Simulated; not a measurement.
Isolated molecules relaxed with PBE0-D4/def2-TZVP; ΔE leaves out vibrations. CCSD(T)/CBS adds triple-zeta CCSD(T) − MP2 to the extrapolated MP2 energy (def2 sets, frozen cores). This one scheme is used for every species. DFT in def2-TZVPP. B3LYP here is the variant with VWN-RPA as its local correlation; programs differ in this. One conformer a species, not always the lowest.

Reaction (silylene formation by 1,1-elimination): `C[Si](O)(S)BF` → `OBF` + `C[Si]S`

```json
{"level": "B3LYP-D4", "ΔE (kcal/mol)": "19.3"}
{"level": "B2PLYP", "ΔE (kcal/mol)": "18.2"}
{"level": "PBE0", "ΔE (kcal/mol)": "20.3"}
{"level": "HF/def2-TZVPP", "ΔE (kcal/mol)": "17.8"}
{"level": "MP2/def2-TZVPP", "ΔE (kcal/mol)": "22.3"}
{"level": "SCS-MP2/def2-TZVPP", "ΔE (kcal/mol)": "20.8"}
{"level": "MP2/def2-QZVPP", "ΔE (kcal/mol)": "23.2"}
{"level": "SCS-MP2/def2-QZVPP", "ΔE (kcal/mol)": "21.7"}
```

What does CCSD(T)/CBS give? (Best estimate.)

The calculation gave: +21.1 kcal/mol. The listed levels differ from it by -1.8, -2.9, -0.8, -3.3, 1.2, -0.3, 2.1, 0.6 kcal/mol.

Largest T1 diagnostic among the species: 0.014.

From PBE to PBE0 (25 % exact exchange), in def2-TZVPP and without D4, ΔE moves by +2.8 kcal/mol. In def2-TZVPP, CCSD(T) changes the Hartree–Fock value by +1.9 kcal/mol (the triples alone add +0.2 kcal/mol) and MP2 changes it by +4.5 kcal/mol. The D4 term adds +4.0 kcal/mol with B3LYP and +2.3 kcal/mol with PBE0; it sums over pairs of atoms, weighted by their polarisabilities, and B3LYP, whose exchange is more repulsive, gets the larger term.

CCSD(T)/CBS has its own doubt, a few kJ/mol and more with outer-core shells, so smaller differences from it don't rank the levels.

Wall-clock times of runs on species here (5 to 12 atoms): PBE0-D4/def2-TZVPP single point (3 runs), 1.6 to 3.1 s each on 2 threads, plus one NVIDIA H100 GPU for one of the runs; CCSD(T)/def2-QZVPP single point, 80 s on 2 threads. The processor was AMD EPYC 7R13 (where recorded). Some hosts and some GPUs were shared, and the program was a development build.
